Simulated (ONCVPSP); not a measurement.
Np: one change to an ONCV potential, before and after

neptunium, optimised norm-conserving Vanderbilt (ONCV), made with ONCVPSP 4.0.1 (PBE, non-relativistic). Core [Xe] 4f14 5d10, reference 5f5 6s2 6p6 7s2. Waves: 6s+7s: rc 3.10 bohr, ncon 4, nbas 7, qcut 4.3 1/bohr, 2 projectors; 6p: rc 2.00 bohr, ncon 3, nbas 7, qcut 4.8 1/bohr, 1 projector; d scattering state at 0.12 Ha: rc 2.85 bohr, ncon 4, nbas 8, qcut 3.2 1/bohr, 2 projectors, debl 3.8 Ha; 5f: rc 1.05 bohr, ncon 4, nbas 9, qcut 12.4 1/bohr, local. Local part: the f channel. Core correction: Teter function, fcfact 5.75, rcfact 1.35.

In the d channel the program set the typed energies aside and used 0.050, 3.850 Ha.

Change: core correction Teter function, fcfact 5.75, rcfact 1.02.

Cutoffs: the cutoffs (Ha) at which the residual kinetic energy of the hardest occupied pseudo-wave falls to 1 and 0.1 mHa per electron; they do not see the model core or the augmentation charge, which bear on the density cutoff. Errors are all-electron minus pseudo energies relative to the spin-unpolarised reference configuration.

**Question.** Predict the effect on cutoff, ghosts and configuration errors.

**Answer.** The potential gets neither clearly harder nor softer (67 Ha and 81 Ha → 67 Ha and 81 Ha); both files keep a bound ghost (p, s); of the 4 tests that both files solve, the error grows in 0 and shrinks in 3 by more than 15 % and 0.3 meV (median size 64.2 → 48.4 meV). A model core, the more so a compact one, raises the density cutoff, which this test does not measure.

```tsv
quantity	base	changed
cutoff, loose	67 Ha	67 Ha
cutoff, tight	81 Ha	81 Ha
bound ghosts	s, p	s, p
GHOST(+) flags under 300 eV	s at 27.3 eV, d at 55.2 eV	s at 27.3 eV, d at 55.2 eV
error for 5f4 6s2 6p6 6d1 7s2, meV [ΔE 5.91 eV]	-49	-36
error for 5f4 6s2 6p6 6d1 7s1, meV [ΔE 11.57 eV]	-75	-61
error for 5f4 6s2 6p6 6d1 7s0, meV [ΔE 21.95 eV]	-122	-107
error for 5f3 6s2 6p6 7s0, meV [ΔE 82.14 eV]	-54	+6.9
s: phases at 3.15 bohr within 0.05 rad from the reference energy up to (Ha; the scan ends near 5)	0.9	0.9
p: phases at 2.03 bohr within 0.05 rad from the reference energy up to (Ha; the scan ends near 5)	1.3	1.3
d: phases at 2.89 bohr within 0.05 rad from the reference energy up to (Ha; the scan ends near 5)	1.4	1.4
f: phases at 1.07 bohr within 0.05 rad from the reference energy up to (Ha; the scan ends near 5)	to the end of the scan	to the end of the scan
rms error of d²Exc/dni dnj with the model core, mHa	2.29	3.64
```

 A true bound ghost makes a file unfit for plane-wave use even where its test errors are small: the radial tests pick states by their node count and pass the ghost by.

The phases are scanned on a grid, which can step over a narrow ghost, so a range of agreement may be shorter than given.

Timing: of two timed runs behind this, the shorter took 8.1 s of wall time and the longer 8.3 s, on one thread (processor not recorded).
